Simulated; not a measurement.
Isoelectronic series with 55 electrons, all held in the configuration [Xe] 6s1, which need not be the ground one along the series. All-electron calculation, scalar-relativistic Kohn-Sham, BLYP, spin-polarised, spherical densities, finite nucleus; open shells are filled with parallel spins first (spin-orbit coupling, left out, can overturn this in heavy ions); Fermi nuclear charge, rms radius of each element as measured or else 0.836 A^(1/3) + 0.57 fm. Program: a radial shooting solver on a logarithmic mesh with Libxc functionals. Total energies (hartree) and orbital eigenvalues (eV):

ion    E (hartree)      6s up    5p down      5p up
Cs      -7787.3356    -2.1496   -13.1934   -13.2428
Nd5+    -9617.8445   -43.4999   -84.3309   -84.5224
Tb10+  -11672.8884  -111.1944  -190.5823  -190.8845
Yb15+  -13960.0407  -202.0368  -328.2268  -328.6322
Re20+  -16489.0135  -315.4668  -496.3807  -496.8871
Hg25+  -19271.2826  -451.6199  -694.8704  -695.4782
At30+  -22320.8356  -611.0054  -923.8404  -924.5515
Th35+  -25653.8701  -794.4055  -1183.624  -1184.442
Am40+  -29291.4928  -1002.905  -1474.684  -1475.614
Fm45+  -33259.7205  -1237.913  -1797.587  -1798.635
Db50+  -37588.4159  -1501.157  -2153.002  -2154.177
Ds55+  -42317.2163  -1794.870  -2541.683  -2542.998
Mc60+  -47498.1024  -2121.929  -2964.467  -2965.937

Cost: 13 timed runs behind this needed 0.25 to 0.28 s of wall time each (median 0.26 s), on one thread (processor not recorded).
